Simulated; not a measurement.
Pb3+, 79 electrons, occupied as [Xe] 4f14 5d9 6s1 7s1 (not the ground configuration).

Calculated with a radial shooting solver on a logarithmic mesh with Libxc functionals: Dirac Kohn-Sham, PBEsol, spin-unpolarised, spherical densities, point nucleus; open shells are shared between the two j in proportion to 2j + 1.

Energy parts (hartree):
part                       energy
total                 -20919.6392
kinetic                24358.9907
electron-nucleus      -52853.9714
Hartree                 7958.5734
exchange-correlation    -383.2319

Orbitals (lengths in bohr, moments of r in powers of bohr; <r^-3> diverges for s and p1/2):
| orbital | occ. | eigenvalue (hartree) | <1/r> | <r^-3> | small-component weight |
|---|---|---|---|---|---|
| 1s1/2 | 2 | -3233.609 | 101.4 | - | 9.79e-02 |
| 2s1/2 | 2 | -579.0567 | 25.07 | - | 2.26e-02 |
| 2p1/2 | 2 | -556.1169 | 25.01 | - | 2.27e-02 |
| 2p3/2 | 4 | -475.6803 | 19.96 | 23380 | 1.99e-02 |
| 3s1/2 | 2 | -140.0746 | 9.190 | - | 7.59e-03 |
| 3p1/2 | 2 | -129.7326 | 9.098 | - | 7.54e-03 |
| 3p3/2 | 4 | -111.7868 | 7.778 | 5519 | 6.74e-03 |
| 3d3/2 | 4 | -94.80246 | 7.679 | 969.0 | 6.63e-03 |
| 3d5/2 | 6 | -90.98325 | 7.386 | 791.0 | 6.42e-03 |
| 4s1/2 | 2 | -32.81148 | 3.904 | - | 2.62e-03 |
| 4p1/2 | 2 | -28.33890 | 3.793 | - | 2.52e-03 |
| 4p3/2 | 4 | -23.94185 | 3.335 | 1358 | 2.21e-03 |
| 4d3/2 | 4 | -16.66136 | 3.139 | 216.4 | 2.01e-03 |
| 4d5/2 | 6 | -15.84075 | 3.036 | 172.5 | 1.93e-03 |
| 4f5/2 | 6 | -6.41184 | 2.697 | 37.92 | 1.57e-03 |
| 4f7/2 | 8 | -6.22672 | 2.657 | 35.92 | 1.54e-03 |
| 5s1/2 | 2 | -6.70289 | 1.626 | - | 7.09e-04 |
| 5p1/2 | 2 | -5.16972 | 1.505 | - | 6.23e-04 |
| 5p3/2 | 4 | -4.33475 | 1.339 | 254.6 | 5.28e-04 |
| 5d3/2 | 3.6 | -2.19238 | 1.072 | 28.00 | 3.51e-04 |
| 5d5/2 | 5.4 | -2.08859 | 1.036 | 21.88 | 3.31e-04 |
| 6s1/2 | 1 | -1.57921 | 0.6467 | - | 1.45e-04 |
| 6p1/2 | 0 | -1.20246 | 0.5607 | - | 1.12e-04 |
| 6p3/2 | 0 | -1.08093 | 0.5076 | 37.33 | 9.50e-05 |
| 6d3/2 | 0 | -0.64922 | 0.3573 | 3.133 | 5.02e-05 |
| 6d5/2 | 0 | -0.63746 | 0.3500 | 2.524 | 4.87e-05 |
| 7s1/2 | 1 | -0.65777 | 0.3047 | - | 4.12e-05 |

The highest occupied level is 7s1/2 at -17.899 eV. The configuration is held as typed, so some empty levels lie below it. The density falls to 0.001 e/bohr^3 at r = 4.82 bohr.

Timing: the run behind this took 0.23 s of wall time on one thread (processor not recorded).
